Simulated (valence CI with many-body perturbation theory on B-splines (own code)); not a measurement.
# Energy levels of Rf⁹⁹⁺

Method: configuration interaction combined with many-body perturbation theory (CI+MBPT): three valence electrons over a frozen Dirac-Fock core [He], radial functions for each j: 11 s, 11 p, 10 d, 8 f, 5 g, 2 h, with the one-electron correlation potential Σ1 (screened to all orders), the two-electron term Σ2, the three-electron term Σ3, Breit, model QED; selected single and double excitations, second order for the rest, scaled by the run's own slope (own B-spline code, finite nucleus).

The last digits are not significant, and no measured levels were compared; by estimate large intervals hold to a few tenths of a per cent, small ones and those within an open d or f shell to about a per cent.

Levels 46 to 90 of 195, with energies above the lowest level, (2s^2 2p1/2) J=1/2. "Leading %" is the weight of the configuration and term that name the level; weights of strongly mixed levels are sums over their largest components and can fall short. In the jj column 3d3/2^4 stands for four electrons in 3d with j = 3/2. Lifetimes count E1, E2, E3, M1 and M2 decay at the calculated energies, and are blank where another channel may lead or the interval is too uncertain; long ones can be off by a factor of two.

```
No.  Configuration  Term    J  E (Ry)  Leading %  Lifetime                 Leading jj  Second component
 46         2s2p3s   ²P°  1/2  2436.0         89    371 as        2s 2p3/2 3s (100 %)   11 % 2s2p3s ⁴P°
 47         2s2p3p    ²D  5/2  2436.1         44    397 as     2s 2p3/2 3p1/2 (100 %)    38 % 2s2p3p ⁴D
 48         2s2p3p    ⁴P  3/2  2436.5         45    996 as     2s 2p3/2 3p1/2 (100 %)    28 % 2s2p3p ⁴S
 49         2s2p3s   ²P°  3/2  2437.3         82    667 as        2s 2p3/2 3s (100 %)   17 % 2s2p3s ⁴P°
 50         2s2p3p    ²P  1/2  2446.9         45    311 as      2s 2p3/2 3p1/2 (98 %)    22 % 2s2p3p ²S
 51         2s2p3p    ²D  3/2  2447.1         60    485 as      2s 2p3/2 3p1/2 (99 %)    19 % 2s2p3p ²P
 52          2s²4s    ²S  1/2  2458.6         98   1.05 fs             2s^2 4s (98 %)                  
 53          2p²3s    ⁴P  3/2  2461.0         88    795 as     2p1/2 2p3/2 3s (100 %)      9 % 2p²3s ²P
 54          2p²3s    ²D  5/2  2461.9         66    729 as     2p1/2 2p3/2 3s (100 %)     34 % 2p²3s ⁴P
 55          2p²3s    ²P  1/2  2462.2         66    420 as      2p1/2 2p3/2 3s (98 %)     33 % 2p²3s ⁴P
 56          2s²4p   ²P°  1/2  2462.8         98   1.64 fs          2s^2 4p1/2 (98 %)                  
 57          2p²3s    ²D  3/2  2462.9         64    437 as      2p1/2 2p3/2 3s (99 %)     35 % 2p²3s ²P
 58          2p²3p   ⁴P°  1/2  2468.3         50    227 as  2p1/2 2p3/2 3p1/2 (100 %)    28 % 2p²3p ⁴D°
 59          2p²3p   ⁴D°  3/2  2468.6         52    231 as  2p1/2 2p3/2 3p1/2 (100 %)    24 % 2p²3p ²D°
 60          2p²3p   ²F°  5/2  2469.1         51    234 as  2p1/2 2p3/2 3p1/2 (100 %)    30 % 2p²3p ²D°
 61          2p²3p   ²P°  3/2  2476.8         44    232 as   2p1/2 2p3/2 3p1/2 (99 %)    22 % 2p²3p ²D°
 62         2s2p4s   ⁴P°  1/2  2481.7         79   1.02 fs        2s 2p1/2 4s (100 %)   20 % 2s2p4s ²P°
 63         2s2p4s   ⁴P°  3/2  2484.5         56   1.01 fs         2s 2p1/2 4s (99 %)   43 % 2s2p4s ²P°
 64         2s2p4p    ⁴D  1/2  2485.3         68    886 as     2s 2p1/2 4p1/2 (100 %)    21 % 2s2p4p ²P
 65         2s2p4s   ²P°  1/2  2485.6         90    981 as        2s 2p1/2 4s (100 %)   10 % 2s2p4s ⁴P°
 66         2s2p4p    ⁴D  3/2  2488.0         38    621 as     2s 2p1/2 4p1/2 (100 %)    36 % 2s2p4p ²D
 67         2s2p4p    ⁴P  1/2  2489.8         42    930 as     2s 2p1/2 4p1/2 (100 %)    31 % 2s2p4p ²S
 68          2p²4s    ⁴P  1/2  2522.2         44    971 as          2p1/2^2 4s (98 %)     32 % 2p²4s ²S
 69          2p²4p   ²P°  1/2  2525.5         48    455 as       2p1/2^2 4p1/2 (98 %)    37 % 2p²4p ⁴D°
 70          2s²4p   ²P°  3/2  2531.4         98   4.53 fs          2s^2 4p3/2 (98 %)                  
 71          2s²4d    ²D  3/2  2533.7         98    285 as          2s^2 4d3/2 (98 %)                  
 72          2s²4d    ²D  5/2  2549.5         98    351 as          2s^2 4d5/2 (98 %)                  
 73          2s²4f   ²F°  5/2  2550.5         98    666 as          2s^2 4f5/2 (98 %)                  
 74         2s2p4p    ⁴P  3/2  2554.4         31   2.02 fs     2s 2p1/2 4p3/2 (100 %)    27 % 2s2p4p ⁴D
 75         2s2p4d   ⁴F°  3/2  2556.4         57    560 as     2s 2p1/2 4d3/2 (100 %)   16 % 2s2p4d ²D°
 76         2s2p4p    ²D  5/2  2557.4         43   4.57 fs     2s 2p1/2 4p3/2 (100 %)    40 % 2s2p4p ⁴D
 77         2s2p4p    ²D  3/2  2557.5         40   1.20 fs     2s 2p1/2 4p3/2 (100 %)    27 % 2s2p4p ²P
 78         2s2p4p    ²P  1/2  2557.6         45    874 as     2s 2p1/2 4p3/2 (100 %)    21 % 2s2p4p ²S
 79          2s²4f   ²F°  7/2  2557.8         98    707 as          2s^2 4f7/2 (98 %)                  
 80         2s2p4d   ²F°  5/2  2559.2         39   1.06 fs     2s 2p1/2 4d3/2 (100 %)   35 % 2s2p4d ⁴F°
 81         2s2p4d   ²D°  3/2  2559.8         28    282 as     2s 2p1/2 4d3/2 (100 %)   22 % 2s2p4d ²P°
 82         2s2p4d   ⁴D°  1/2  2560.0         51    233 as     2s 2p1/2 4d3/2 (100 %)   43 % 2s2p4d ²P°
 83         2s2p4d   ⁴D°  5/2  2572.4         28    364 as     2s 2p1/2 4d5/2 (100 %)   25 % 2s2p4d ⁴P°
 84         2s2p4f    ⁴G  5/2  2573.2         42    667 as     2s 2p1/2 4f5/2 (100 %)    19 % 2s2p4f ⁴F
 85         2s2p4d   ²F°  7/2  2575.2         43    383 as     2s 2p1/2 4d5/2 (100 %)   34 % 2s2p4d ⁴F°
 86         2s2p4d   ²F°  5/2  2575.6         36    362 as     2s 2p1/2 4d5/2 (100 %)   30 % 2s2p4d ²D°
 87         2s2p4d   ²P°  3/2  2575.8         40    352 as     2s 2p1/2 4d5/2 (100 %)   29 % 2s2p4d ²D°
 88         2s2p4f    ²G  7/2  2576.1         42    684 as     2s 2p1/2 4f5/2 (100 %)    31 % 2s2p4f ⁴G
 89         2s2p4f    ⁴G  5/2  2576.3         32    661 as     2s 2p1/2 4f5/2 (100 %)    31 % 2s2p4f ²F
 90         2s2p4f    ⁴F  3/2  2576.4         45    648 as     2s 2p1/2 4f5/2 (100 %)    44 % 2s2p4f ²D
```

Cost: the calculation behind this needed 70 s on one thread of Arm Neoverse V2. The host was shared, so the time is rough.
